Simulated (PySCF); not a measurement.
The calculation used PySCF 2.14.0, delta-SCF UKS SCAN, pcX-2 on the ionised atom, pcseg-1 elsewhere, spin-free X2C. Geometries: GFN2-xTB; isolated species, one conformer each. Values against the vacuum level.

**Question.** Order these sites by rising C 1s binding energy.
A. C1 in `[CH3:1][n:2]1[cH:3][n:4][cH:5][n:6]1`
B. C3 in `[CH3:1][O:2]/[CH:3]=[P:4]/[PH2:5]`
C. C2 in `[CH:1]#[C:2][C:3](=[S:4])[C:5]#[C:6][CH3:7]`
D. C1 in `[CH:1]#[C:2][c:3]1[cH:4][cH:5][cH:6][s:7]1`

**Answer.** D (289.89 eV), C (290.98 eV), B (291.92 eV), A (292.63 eV).

The highest is bonded to N and 3 H, the lowest to C (triple bond) and H; the range is 2.74 eV.

**Question.** Order these sites by rising N 1s binding energy.
A. N6 in `[CH3:1][n:2]1[cH:3][n:4][cH:5][n:6]1`
B. N2 in `[CH3:1][n:2]1[n:3][cH:4][cH:5][n:6]1`
C. N6 in `[CH3:1][c:2]1[cH:3][n:4][n:5][nH:6]1`

**Answer.** A (405.40 eV), C (407.30 eV), B (407.88 eV).

The highest is bonded to 2 N (aromatic in the SMILES) and C, the lowest to N (aromatic in the SMILES) and C (aromatic in the SMILES); the range is 2.48 eV.

2 of these hole states are spin-contaminated (⟨S²⟩ up to 0.94, against 0.75; counted from 0.85) and less certain.

Timing: 6 timed runs behind this (inputs of 11 atoms) needed 25 s to 3.3 min of wall time each (median 76 s), on one thread of Arm Neoverse N1 or Arm Neoverse V1 (where recorded). Some hosts were shared, so the times are rough.
